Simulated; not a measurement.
`CC(C)(C)[NH][Hf]([F])([F])[F]` + `CNC` → `C[N](C)[Hf]([F])([F])[F]` + `CC(C)(C)N`  (ligand exchange at the Hf–N bond)

Isolated molecules relaxed with PBE0-D4/def2-TZVP; ΔE leaves out vibrations. CCSD(T)/CBS adds triple-zeta CCSD(T) − MP2 to the extrapolated MP2 energy (def2 sets, frozen cores). DFT in def2-TZVPP. Elements past krypton have def2 core potentials. For Hf outer-core shells are correlated without core-valence functions, which leaves a few kJ/mol of doubt a bond. Each species was taken in one conformer, which may not be the lowest.

| level | ΔE (kJ/mol) |
| --- | --- |
| revPBE-D4 | 2.9 |
| BHLYP-D4 | 7.6 |
| ωB97M-V | 8.3 |
| B2PLYP | 3.9 |
| revPBE | -0.9 |
| r2SCAN0 | 5.6 |
| MP2/def2-QZVPP | 6.6 |
| MP2/CBS(def2) | 6.6 |

What does CCSD(T)/CBS give? (Estimate.)

The calculation gave: +7.3 kJ/mol. The listed levels differ from it by -4.4, 0.3, 1.0, -3.4, -8.2, -1.7, -0.7, -0.7 kJ/mol.

Largest T1 diagnostic among the species: 0.015.

The D4 term adds +3.5 kJ/mol with B3LYP and +2.2 kJ/mol with PBE0; it sums over pairs of atoms, weighted by their polarisabilities, and B3LYP, whose exchange is more repulsive, gets the larger term. From BLYP to BHLYP (50 % exact exchange), in def2-TZVPP and without D4, ΔE moves by +4.7 kJ/mol.

CCSD(T)/CBS has its own doubt, a few kJ/mol and more with outer-core shells, so smaller differences from it don't rank the levels.

B3LYP here is the variant with VWN-RPA as its local correlation; programs differ in this.

Wall-clock times of runs on species here (10 to 19 atoms): revPBE-D4/def2-TZVPP single point (4 runs), 1.4 to 3.6 s each on 2 to 4 threads, plus one NVIDIA H100 GPU for 2 of the runs; PBE0-D4/def2-TZVP vibrational analysis (3 runs), 67 s to 5.1 min each on 2 to 4 threads, plus one NVIDIA H100 GPU for one of the runs. The processor was AMD EPYC 7R13 (where recorded). Some hosts and some GPUs were shared with other jobs. The program was a development build.
